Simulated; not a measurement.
Q: Species: Ra16+. Configuration: [Xe] 4f14 5d4 (the NIST ground configuration). Method: scalar-relativistic Kohn-Sham, LDA (Slater exchange, Perdew-Wang correlation), spin-polarised, spherical densities, finite nucleus; open shells are filled with parallel spins first (spin-orbit coupling, left out, can overturn this in heavy ions); Fermi nuclear charge, rms radius 5.7211 fm; computed with a radial shooting solver on a logarithmic mesh with Libxc functionals. Some entries of the table are withheld. Estimate them.

orbital  occ.  eigenvalue (eV)  r(max) (bohr)
1s up       1        -104356.4       0.008793
1s down     1        -104356.4       0.008793
2s up       1        -19438.22        0.05170
2s down     1        -19437.38        0.05170
2p up       3        -16444.13        0.04365
2p down     3        -16443.40        0.04365
3s up       1        -5052.497         0.1460
3s down     1        -5052.029         0.1460
3p up       3        -4210.831         0.1476
3p down     3        -4210.339         0.1476
3d up       5        -3427.415         0.1203
3d down     5        -3426.740         0.1203
4s up       1        -1466.596         0.3258
4s down     1        -1465.742         0.3258
4p up       3        -1190.327         0.3460
4p down     3        -1189.458         0.3460
4d up       5        -894.7440         0.3495
4d down     5        -893.7283         0.3496
4f up       7        -575.0769         0.3062
4f down     7        -573.9537         0.3061
5s up       1        -531.5085         0.6795
5s down     1        -527.3511         0.6777
5p up       3        -443.4592         0.7471
5p down     3        -438.7916         0.7450
5d up       4        -343.3850         0.8328
5d down     0        -338.4760         0.8308
6s up       0        -265.7837          1.292
6s down     0        -262.4357          1.297
5f up       0        -242.4780            (1)
5f down     0        -237.8733            (2)
6p up       0        -231.2425          1.426
6p down     0        -228.4902          1.433
6d up       0              (3)          1.622
6d down     0              (4)          1.634

A: 
(1) 5f up r(max) (bohr): 0.9748
(2) 5f down r(max) (bohr): 0.9759
(3) 6d up eigenvalue (eV): -189.7336
(4) 6d down eigenvalue (eV): -187.6824

The calculation behind this took 0.37 s of wall time on one thread of Arm Neoverse N1. The host was shared, so the time is rough.
